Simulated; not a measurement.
Series BMe2X: PBE0-D4/def2-SVP single points on relaxed structures, gas phase. Core potentials for I, no spin–orbit coupling. Binding counts from free atoms in the multiplicity of their measured ground term, without zero-point energy. The structures are stationary points that may keep the symmetry of their start.

| species | atoms | state | geometry | HOMO (eV) | LUMO (eV) | gap (eV) | binding per atom (eV) | point group (within 0.1 Å) |
| --- | --- | --- | --- | --- | --- | --- | --- | --- |
| BMe2Br (C2H6BBr) | 10 | singlet | PBE0-D4/def2-SVP | -7.73 | -0.78 | 6.95 | 3.97 | C2 |
| BMe2H (C2H7B) | 10 | singlet | PBE-D4/def2-TZVP | -8.57 | -0.51 | 8.06 | 3.93 | C2 |
| BMe2I (C2H6BI) | 10 | singlet | PBE0-D4/def2-SVP | -7.12 | -1.06 | 6.05 | 3.89 | C2 |
| BMe2(CN) (C3H6BN) | 11 | singlet | PBE-D4/def2-SVP | -9.08 | -2.07 | 7.00 | 4.44 | C2 |
| BMe2(OH) (C2H7BO) | 11 | singlet | PBE0-D4/def2-SVP | -8.29 | 0.88 | 9.17 | 4.18 | – |
| BMe2(CCH) (C4H7B) | 12 | singlet | PBE0-D4/def2-SVP | -7.66 | -1.33 | 6.33 | 4.41 | C2 |
| BMe2(NH2) (C2H8BN) | 12 | singlet | PBE0-D4/def2-SVP | -7.91 | 1.47 | 9.38 | 4.06 | – |
| BMe2(SiH3) (C2H9BSi) | 13 | singlet | PBE-D4/def2-SVP | -7.60 | -1.30 | 6.31 | 3.70 | – |
| BMe2(CH2SiH3) (C3H11BSi) | 16 | singlet | PBE0-D4/def2-SVP | -8.37 | -0.35 | 8.03 | 3.87 | – |
| BMe2(OEt) (C4H11BO) | 17 | singlet | r2SCAN-D4/def2-SVP | -7.93 | 0.83 | 8.75 | 4.21 | – |

(1) Estimate the rows for BMe2F (C2H6BF) (singlet, r2SCAN-D4/def2-SVP geometry); BMe2Cl (C2H6BCl) (singlet, PBE-D4/def2-SVP geometry); BMe2(PMe2) (C4H12BP) (singlet, r2SCAN-D4/def2-SVP geometry); BMe2(iPr) (C5H13B) (singlet, PBE-D4/def2-SVP geometry).

(1) 
| species | atoms | state | geometry | HOMO (eV) | LUMO (eV) | gap (eV) | binding per atom (eV) | point group (within 0.1 Å) |
| --- | --- | --- | --- | --- | --- | --- | --- | --- |
| BMe2F (C2H6BF) | 10 | singlet | r2SCAN-D4/def2-SVP | -8.62 | 0.23 | 8.85 | 4.22 | – |
| BMe2Cl (C2H6BCl) | 10 | singlet | PBE-D4/def2-SVP | -8.15 | -0.56 | 7.59 | 4.03 | C2 |
| BMe2(PMe2) (C4H12BP) | 18 | singlet | r2SCAN-D4/def2-SVP | -5.97 | -0.60 | 5.37 | 3.96 | – |
| BMe2(iPr) (C5H13B) | 19 | singlet | PBE-D4/def2-SVP | -7.75 | -0.16 | 7.60 | 4.14 | – |

The gap (eV) runs from 5.37 (BMe2(PMe2)) to 9.38 (BMe2(NH2)).

Wall times, where recorded: PBE0-D4/def2-SVP single point (14 runs, 10 to 19 atoms), 0.45 to 3.4 s each on 2 to 4 threads; PBE0-D4/def2-TZVP single point (14 runs, 10 to 19 atoms), 1.1 to 7.5 s each on 2 to 4 threads; PBE-D4/def2-TZVP relaxation (10 atoms), 6 s on 4 threads; PBE-D4/def2-SVP relaxation (4 runs, 10 to 19 atoms), 3.9 to 14 s each on 4 threads; PBE0-D4/def2-SVP relaxation (6 runs, 10 to 16 atoms), 4.4 to 64 s each on 2 to 4 threads; r2SCAN-D4/def2-SVP relaxation (3 runs, 10 to 18 atoms), 4.2 to 44 s each on 4 threads. They ran on various AMD EPYC, Arm Neoverse and Intel Xeon processors. This isn't a like-for-like benchmark. The hosts were shared with other jobs. The program was a development build.
